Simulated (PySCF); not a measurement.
Spectrum to structure. The calculation used TDDFT CAM-B3LYP/def2-SVPD, vertical, gas phase, core orbitals frozen in the response in PySCF. Geometries: GFN2-xTB, one conformer each.

| state | λ (nm) | f |
| --- | --- | --- |
| S1 | 234.2 | 0.0001 |
| S2 | 211.2 | 0.0004 |
| S3 | 190.6 | 0.0011 |
| S4 | 181.7 | 0.0021 |
| S5 | 179.7 | 0.129 |
| S6 | 178.1 | 0.015 |
| S7 | 172.2 | 0.018 |
| S8 | 167.7 | 0.0075 |

Orbital energies (eV): HOMO-3 -11.79, HOMO-2 -10.70, HOMO-1 -10.05, HOMO -8.32, LUMO -0.07, LUMO+1 0.67, LUMO+2 1.24.

Question: Which candidate is it? All have the formula C3H6N2Si.
A. `C=C(C#N)[SiH2]N`
B. `n1c[nH]cc1[SiH3]`
C. `N#C[SiH]1CNC1`
D. `[SiH3]n1ccnc1`
E. `C/C=N/[SiH2]C#N`

Answer: C. Its S1 lies at 5.29 eV; the nearest of the others has S1 at 5.68 eV. S1 is HOMO→LUMO (98%). Löwdin shares by element: HOMO nitrogen 60% or more, carbon 20% or more, hydrogen 5% or more (atoms not listed hold the other 15%); LUMO carbon 29% or more, silicon 29%, nitrogen 18% or more (atoms not listed hold the other 24%). At the same level the other candidates give, for their lowest levels:
- `[SiH3]c1c[nH]cn1`: 197 nm (f 0.000); 188 nm (f 0.002); 186 nm (f 0.115); 180 nm (f 0.154); 175 nm (f 0.002); T1 4.56 eV; HOMO -8.13, LUMO 1.11 eV
- `C/C=N/[SiH2]C#N`: 289 nm (f 0.000); 204 nm (f 0.045); 179 nm (f 0.007); 174 nm (f 0.002); 170 nm (f 0.005); T1 3.76 eV; HOMO -8.87, LUMO 0.01 eV
- `C=C(C#N)[SiH2]N`: 218 nm (f 0.002); 203 nm (f 0.020); 197 nm (f 0.257); 190 nm (f 0.015); 178 nm (f 0.005); T1 3.67 eV; HOMO -9.15, LUMO -0.63 eV
- `[SiH3]n1ccnc1`: 201 nm (f 0.002); 191 nm (f 0.132); 189 nm (f 0.002); 179 nm (f 0.001); 179 nm (f 0.012); T1 4.46 eV; HOMO -8.09, LUMO 0.80 eV
Triplets come from the Tamm–Dancoff approximation.

Cost: 5 timed runs behind this (TDDFT CAM-B3LYP/def2-SVPD; inputs of 12 atoms) took 34 to 43 s of wall time each (median 41 s), on one thread of Arm Neoverse N1 (where recorded). Some hosts were shared with other jobs.
